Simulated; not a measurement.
Species: K. Configuration: [Ar] 4p1 (not the ground configuration). Calculated with a radial shooting solver on a logarithmic mesh with Libxc functionals: scalar-relativistic Kohn-Sham, BLYP, spin-unpolarised, spherical densities, point nucleus.

Radial electron density D(r) = 4 pi r^2 rho(r):

r (bohr)  D(r) (e/bohr)
0.002636         0.3821
0.003044         0.5004
0.003515         0.6538
0.00406          0.8517
0.004688          1.106
0.005415          1.431
0.006253          1.843
0.007222          2.363
0.00834           3.012
0.009632          3.815
0.01112           4.794
0.01285           5.973
0.01484           7.367
0.01713           8.981
0.01979           10.81
0.02285           12.80
0.02639           14.90
0.03048           17.00
0.0352            18.96
0.04065           20.60
0.04695           21.74
0.05422           22.23
0.06262           21.97
0.07232           21.01
0.08352           19.51
0.09646           17.85
0.1114            16.48
0.1286            15.85
0.1486            16.27
0.1716            17.72
0.1982            19.81
0.2289            21.80
0.2622            22.81
0.3028            22.32
0.3497            20.00
0.4039            16.25
0.4664            11.99
0.5387            8.303
0.6221            5.991
0.7184            5.256
0.8297            5.671
0.9582            6.431
1.107             6.777
1.278             6.341
1.476             5.217
1.705             3.772
1.969             2.400
2.274             1.348
2.626            0.6817
3.032            0.3337
3.502            0.1919
4.044            0.1561
4.671            0.1609
5.394            0.1687
6.23             0.1611
7.195            0.1356
8.309           0.09932
9.596           0.06245
11.08           0.03330
12.8            0.01484
14.78          0.005431
17.07          0.001597
19.71         0.0003676

D(r) has 4 maxima, at r = 0.0555, 0.271, 1.10, 5.48 bohr, and minima at 0.131, 0.724, 4.18 bohr, inside which lie 2.15, 10.37, 18.15 electrons.

Run time: the calculation behind this needed 0.05 s on one thread (processor not recorded).
